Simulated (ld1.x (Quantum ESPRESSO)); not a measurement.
**PBE PAW dataset for H, scalar-relativistic all-electron reference.**

hydrogen, PAW, made with ld1.x (Quantum ESPRESSO) 7.5 (PBE, scalar-relativistic). Core none, reference 1s1. Waves: 1s (bound): rcut 1.25, rcutus 1.70 bohr; 1s channel at 2.23 Ry: rcut 1.25, rcutus 1.70 bohr; 2p channel at 0.4 Ry: rcut 1.05, rcutus 1.50 bohr. Local part: all-electron potential smoothed inside 1.35 bohr (lloc = -1). Core correction: none. Augmentation charge: PSQ, inside the norm-conserving radii.

All-electron outer shells of the reference configuration (PBE, scalar-relativistic, ld1.x):

```json
{"shell": "1s", "level (eV)": "-6.49", "outermost node (bohr)": "–", "outermost maximum (bohr)": "1.03"}
```

Problem. Does the generator finish with these settings?

Solution. Yes, a potential is produced and its reference levels are reproduced.

Problem. Estimate the cutoffs (Ry, on a coarse ladder) from which the occupation-weighted sum of valence levels, in a spherical-Bessel basis at the reference potential, stays within 10 and 1 mRy of its value at 400 Ry.

Solution. 8 Ry and 15 Ry.

Problem. What does a ghost test show?

Solution. No extra level below or beside the all-electron valence levels (s, p, d, f tested).

Problem. Is the overlap operator S = 1 + Σ q|β⟩⟨β| positive definite (Bessel basis up to 400 Ry)?

Solution. Yes: its lowest eigenvalue is 0.56 (s channel).

Cost: the calculation behind this took 0.34 s of wall time on one thread (processor not recorded).
